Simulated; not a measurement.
Results of a calculation; reference values are marked as such.
Species: Mt. Configuration: [Rn] 5f14 6d7 7s2 (a chosen configuration; the ground configuration is not known).

Code: a radial shooting solver on a logarithmic mesh with Libxc functionals. Model: Dirac Kohn-Sham, RPBE, spin-unpolarised, spherical densities, finite nucleus; open shells are shared between the two j in proportion to 2j + 1; Fermi nuclear charge, rms radius 6.02 fm (estimated from 0.836 A^(1/3) + 0.57 fm).

Energy parts (eV):
total: -1195979.74
kinetic: 1657114.16
electron-nucleus: -3265788.26
Hartree: 430822.65
exchange-correlation: -18128.28

Orbitals (lengths in bohr, moments of r in powers of bohr; r(max) is where P^2 peaks):
orbital  occ.  eigenvalue (eV)      <r^2>   <1/r>    r(max)      <r>  small-component weight
1s1/2       2        -177786.7  0.0001552   173.6  0.005676  0.01034                1.92e-01
2s1/2       2        -35637.80   0.002214   46.06   0.03651  0.04245                4.71e-02
2p1/2       2        -34681.65   0.001442   46.52   0.02424  0.03319                4.76e-02
2p3/2       4        -25386.20   0.002591   27.83   0.03572  0.04605                3.67e-02
3s1/2       2        -9467.367    0.01456   16.26    0.1047   0.1121                1.65e-02
3p1/2       2        -9002.226    0.01276   16.27   0.09546   0.1038                1.66e-02
3p3/2       4        -6769.328    0.01873   11.30    0.1178   0.1267                1.33e-02
3d3/2       4        -6038.612    0.01375   11.20   0.08923   0.1082                1.32e-02
3d5/2       6        -5643.837    0.01528   10.41   0.09476   0.1145                1.25e-02
4s1/2       2        -2655.190    0.06564   6.933    0.2319   0.2407                6.37e-03
4p1/2       2        -2429.574    0.06387   6.852    0.2262   0.2364                6.29e-03
4p3/2       4        -1800.717    0.08821   5.158    0.2673   0.2785                5.04e-03
4d3/2       4        -1448.400    0.08419   4.990    0.2533   0.2703                4.81e-03
4d5/2       6        -1343.857    0.09122   4.711    0.2641   0.2817                4.55e-03
4f5/2       6        -880.6768    0.07903   4.492    0.2168   0.2615                4.20e-03
4f7/2       8        -850.2868    0.08215   4.388    0.2214   0.2669                4.09e-03
5s1/2       2        -663.8833     0.2573   3.189    0.4641   0.4794                2.36e-03
5p1/2       2        -564.8213     0.2684   3.086    0.4693   0.4886                2.26e-03
5p3/2       4        -389.3490     0.3687   2.429    0.5476   0.5731                1.75e-03
5d3/2       4        -244.8062     0.4232   2.221    0.5690   0.6109                1.51e-03
5d5/2       6        -219.5755     0.4602   2.105    0.5917   0.6372                1.41e-03
6s1/2       2        -110.9789      1.121   1.387    0.9348    1.003                6.59e-04
6p1/2       2         -77.1009      1.310   1.271    0.9884    1.081                5.66e-04
5f5/2       6         -51.9925     0.6908   1.700    0.6492   0.7678                9.68e-04
5f7/2       8         -47.0807     0.7273   1.655    0.6625   0.7873                9.27e-04
6p3/2       4         -43.6905      1.984  0.9841     1.189    1.329                3.76e-04
7s1/2       2          -8.0594      8.278  0.4744     2.278    2.697                8.65e-05
6d3/2     2.8          -7.2684      4.194  0.6913     1.484    1.886                1.86e-04
6d5/2     4.2          -5.0611      5.125  0.6302     1.585    2.072                1.55e-04
7p1/2       0          -2.4681      16.15  0.3467     2.825    3.702                4.34e-05

The highest occupied level is 6d5/2 at -5.061 eV. The density falls to 0.001 e/bohr^3 at r = 4.55 bohr.

Run on one thread of a shared host, so times are rough (Intel(R) Xeon(R) Platinum 8259CL CPU @ 2.50GHz): 0.35 s of CPU time, 0.35 s wall, 15 iterations on 2440 mesh points.
